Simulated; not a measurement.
```yaml
crystal:
  periodic: [false, false, false]
  atoms:
    - {symbol: Cd, position_ang: [-1.051618, -2.624893, 0.953660]}
    - {symbol: Se, position_ang: [1.023840, -3.679214, 0.168149]}
    - {symbol: Cd, position_ang: [2.282424, -1.695420, 0.882463]}
    - {symbol: Se, position_ang: [3.473382, 0.332187, 1.587727]}
    - {symbol: Cd, position_ang: [2.529514, 1.562580, -0.318350]}
    - {symbol: Se, position_ang: [1.662671, 2.799561, -2.251849]}
    - {symbol: Cd, position_ang: [-0.696955, 2.418298, -1.679330]}
    - {symbol: Se, position_ang: [-3.118257, 2.192948, -1.335543]}
    - {symbol: Cd, position_ang: [-2.999699, 0.276099, 0.193829]}
    - {symbol: Se, position_ang: [-3.105302, -1.582156, 1.799243]}
basis:
  gaussian: {orbitals: def2-SVP}
magnetization: {spin_polarized: true, initial_magnetization: 2}
hamiltonian: {xc: pbe0, dispersion: d4}
scf: {omitted_lower_state_checks: [starts]}
output: {orbitals: {seedname: orbitals}}
```

```sh
$ dft run in.yaml --threads 4 --pin off --events-out ev --progress --plain --max-ram 6963MiB
```

**Question.** Does this run fit into the memory that it is given?

**Answer.** No. It has 315 basis functions, and the program plans for 8 GiB where 7 GiB are given.

Time and hardware: the PBE0-D4/def2-SVP single point behind this (10 atoms in its input) lasted 2.1 s of wall time on 4 threads of Intel Xeon 6975P-C. The host was shared, so the time is rough. The program was a development build.
